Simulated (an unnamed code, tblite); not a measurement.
Cost and result up the ladder for Cu(IH)(SeMe) (C₄H₇CuN₂Se) (15 atoms). Charge 0, multiplicity 1. Geometry: PBE0-D4/def2-SVP.

```xyz
15

Cu   -0.827    0.757    0.629
C    -0.048   -0.934    0.210
N    -0.397   -1.808   -0.762
C     0.397   -2.932   -0.781
C     1.295   -2.769    0.227
N     0.997   -1.554    0.802
H    -1.167   -1.628   -1.394
H     0.267   -3.743   -1.491
H     2.103   -3.409    0.569
H     1.489   -1.145    1.586
Se   -1.779    2.748    1.155
C    -0.727    3.922   -0.022
H     0.342    3.890    0.228
H    -1.086    4.951    0.125
H    -0.859    3.657   -1.079
```

The unnamed code on 4 threads of Arm Neoverse V1 on a shared host; xTB runs through tblite. Times are rough, summed over both states, and most runs start from the orbitals of an earlier one. PBE0-D4/def2-TZVP serves as the yardstick here, not as an exact answer. The other state is a triplet at its own geometry, which has other bonds, so the gap mixes isomer and spin.

The xTB rows come from tblite. LC-ωPBE has ω = 0.4 bohr⁻¹. At PBE0-D4/def2-TZVP a singlet of charge 0 lies 2.19 eV below the triplet, each at its own geometry.

Run but left out: HF/STO-3G (triplet: ⟨S²⟩ 2.49, where a pure state has 2.00).

xTB has no spin-polarisation term.

```csv
level,functions,wall time,triplet − singlet (eV),difference from PBE0-D4/def2-TZVP (eV)
GFN1-xTB,56,-,2.66,0.47
GFN2-xTB,49,-,1.97,-0.22
PBE-D4/def2-TZVP,321,23 s,2.01,-0.18
r2SCAN-D4/def2-TZVP,321,60 s,1.88,-0.31
PBE0-D4/def2-TZVP (with forces),321,61 s,2.19,0.00
LC-ωPBE/def2-TZVP,321,63 s,2.27,0.08
```
